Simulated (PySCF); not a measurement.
Ligand exchange on a metal centre used in film growth or etching (Zn F-N(CH3)2). All species are isolated molecules in the gas phase. One relaxed conformer stands for each flexible species; it need not be the lowest.

These are PBE-D3(BJ)/def2-TZVP // TPSS-D3(BJ)/def2-SVP (PySCF 2.14.0) values and carry that method's errors. All candidates: neutral, multiplicity 1. 

```json
{
  "HOMO": "-8.58 eV",
  "HOMO–LUMO gap": "5.60 eV",
  "LUMO": "-2.98 eV"
}
```

Task: Which member has these values?
(A) [Zn(F)(N(CH3)2)]
(B) [Zn(F)2]
(C) [Zn(N(CH3)2)2]

Result: B, [Zn(F)2]. The others give [Zn(F)(N(CH3)2)]: -4.97 eV, 3.08 eV, -1.88 eV; [Zn(N(CH3)2)2]: -4.50 eV, 3.40 eV, -1.10 eV
